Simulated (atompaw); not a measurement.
# PBE PAW (atompaw) dataset for Pa (Z = 91), scalar-relativistic all-electron reference.

- Element: protactinium
- Generator: atompaw 4.2.0.5
- Type: PAW
- Functional: PBE
- Relativity: scalar-relativistic
- Frozen core: [Rn]
- Valence charge: 5
- Reference configuration: 5f2 6d1 7s0 7p0 (charge +2)
- Partial waves: 7s (bound, empty): rc 3.00 bohr; 7s channel at 1 Ry: rc 3.00 bohr; 7p (bound, empty): rc 3.00 bohr; 7p channel at -0.4 Ry: rc 3.00 bohr; 6d (bound): rc 3.00 bohr; 6d channel at 0.65 Ry: rc 3.00 bohr; 5f (bound): rc 2.05 bohr; 5f channel at 2.6 Ry: rc 3.00 bohr
- Local potential: bessel scheme, radius 2.40 bohr
- Core correction: smooth core density matched at 2.40 bohr
- Augmentation charge: besselshape compensation charge, radius 2.90 bohr; PAW radius 3.00 bohr; waves and projectors: custom polynom2 7 10 vanderbiltortho

Problem. Does the generator finish with these settings?

Solution. Yes, a potential is produced.

Problem. Estimate the cutoffs (Ry, on a coarse ladder) from which the occupation-weighted sum of valence levels, in a spherical-Bessel basis at the reference potential, stays within 10 and 1 mRy of its value at 400 Ry.

Solution. 25 Ry and 70 Ry.

Problem. Does the potential have ghost states?

Solution. Ghost states, extra bound levels that the all-electron valence spectrum of the same l lacks: p at -34.1 eV, s at -8.7 eV. A true bound ghost makes a file unfit for plane-wave use. The logarithmic derivative shows an extra or strongly shifted pseudo pole above the reference energy (s near -0.62 Ry).

Problem. Is the overlap operator S = 1 + Σ q|β⟩⟨β| positive definite (Bessel basis up to 400 Ry)?

Solution. Yes: its lowest eigenvalue is 0.33 (s channel).

Problem. Which valence shell sets the plane-wave cutoff?

Solution. 5f: its level needs 30 Ry to come within 1 mRy, against 21 Ry for 6d.

Cost: the atompaw run behind this needed 17 s of wall time on one thread (processor not recorded).
